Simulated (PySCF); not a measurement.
## Finite-field polarisability of Os²⁺ (osmium, charge +2)

[Xe] 4f14 5d6, high-spin 5D determinant. Computed with PySCF 2.14 in def2-TZVPPD with the def2 core potential (60 electrons) (6s5p3d2f1g, 59 functions), with a scalar-relativistic core potential. Frozen: 5s2 5p6. Energy changes in a uniform field (μhartree):

```csv
axis,F (au),HF,MP2,CCSD,CCSD(T)
x,0.0046,-99.268,-101.636,-103.047,-103.865
x,0.0092,-397.167,-406.645,-412.292,-415.569
z,0.0048,-101.268,-102.015,-103.848,-104.655
z,0.0096,-405.222,-408.211,-415.557,-418.790
```

By symmetry the remaining axis equals x.

(1) Derive α along x at CCSD(T) from the two fields.

(2) And the mean polarisability at each level?

Spin-orbit coupling, absent here, splits the open shell strongly.

## Answers

(1) With ΔE = −αF²/2 − γF⁴/24, α = −(16 ΔE(F) − ΔE(2F))/(6F²) = 9.816 bohr³.

(2) The components xx, yy, zz at CCSD(T) are 9.816, 9.816, 9.083, the third axis being equal by symmetry to one of the two computed. Means: HF 9.184, MP2 9.355, CCSD 9.497, CCSD(T) 9.572 bohr³.
